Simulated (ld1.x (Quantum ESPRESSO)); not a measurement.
## N (Z = 7) PAW: all-electron and pseudo phase curves

ld1.x (Quantum ESPRESSO) 7.5 input, shortened:

```
&input
   title='N', zed=7., rel=1, dft='BP', iswitch=3,
   config='[He] 2s2 2p2'
 /
 &inputp
   pseudotype=3, lpaw=.true., tm=.true., lloc=-1, rcloc=0.80,
   nlcc=.true., rcore=0.80,
   which_augfun='BESSEL', rmatch_augfun=0.60
 /
4
2S  1  0   2.00   0.00  0.65  0.80  0.0
2S  1  0   0.00   0.95  0.65  0.80  0.0
2P  2  1   2.00   0.00  1.65  1.80  0.0
2P  2  1   0.00   1.55  1.65  1.80  0.0
 &test
   configts(1)='2s2 2p2'
 /
```

The phase is arctan(r·u′/u) with u = r·R(r), unwrapped; energies in Ry, scanned from -4 to 5 Ry. A pole is an energy at which the radial function vanishes at the test radius. The pseudo phase is shifted by a multiple of π to meet the all-electron one at the reference energy, and phase errors are pseudo minus all-electron; the curves can meet again beyond the range given. Levels narrower than the energy grid can be missing from the lists of poles.

Problem. For each channel, where are the poles, and over which energies does the pseudopotential scatter like the atom?

Solution.

```
channel  radius (bohr)  reference energy (Ry)  poles, all-electron  poles, pseudo  unbroken range about the reference energy with phases within 0.05 rad  phase error 1 Ry above the reference energy (rad)
      s           1.96                  -2.39                -1.66          -1.66                                                        the whole range                                             +0.000
      p           1.96                  -1.53                -0.83    -0.26, 1.76                                                           -1.6 to -1.4                                             +0.823
```

The ghost test of this file was not conclusive. Its overlap operator is not positive definite in a basis up to 400 Ry (lowest eigenvalue p -4.68), so the file is unfit for use: the generalised eigenproblem breaks down once the basis is large enough, and its test numbers describe a broken file.

Phases in the p channel:

| E (Ry) | all-electron | pseudo |
| --- | --- | --- |
| -4.00 | 1.246 | 1.338 |
| -3.76 | 1.227 | 1.330 |
| -3.52 | 1.203 | 1.320 |
| -3.28 | 1.173 | 1.307 |
| -3.04 | 1.133 | 1.290 |
| -2.80 | 1.077 | 1.264 |
| -2.56 | 0.993 | 1.223 |
| -2.32 | 0.851 | 1.148 |
| -2.08 | 0.568 | 0.971 |
| -1.84 | -0.047 | 0.370 |
| -1.60 | -0.826 | -0.806 |
| -1.36 | -1.244 | -1.200 |
| -1.12 | -1.442 | -1.285 |
| -0.88 | -1.554 | -1.243 |
| -0.64 | -1.629 | -1.041 |
| -0.40 | -1.686 | -0.465 |
| -0.16 | -1.733 | -2.767 |
| 0.08 | -1.775 | -2.360 |
| 0.32 | -1.816 | -2.198 |
| 0.56 | -1.858 | -2.123 |
| 0.80 | -1.904 | -2.087 |
| 1.04 | -1.957 | -2.070 |
| 1.28 | -2.019 | -2.070 |
| 1.52 | -2.097 | -2.099 |
| 1.76 | -2.199 | -4.787 |
| 2.00 | -2.337 | -5.143 |
| 2.24 | -2.531 | -5.174 |
| 2.48 | -2.801 | -5.194 |
| 2.72 | -3.143 | -5.213 |
| 2.96 | -3.498 | -5.233 |
| 3.20 | -3.794 | -5.255 |
| 3.44 | -4.011 | -5.279 |
| 3.68 | -4.163 | -5.307 |
| 3.92 | -4.273 | -5.338 |
| 4.16 | -4.354 | -5.373 |
| 4.40 | -4.416 | -5.413 |
| 4.64 | -4.465 | -5.458 |
| 4.88 | -4.505 | -5.510 |

Run time: the run behind this took 0.71 s of wall time on one thread (processor not recorded).
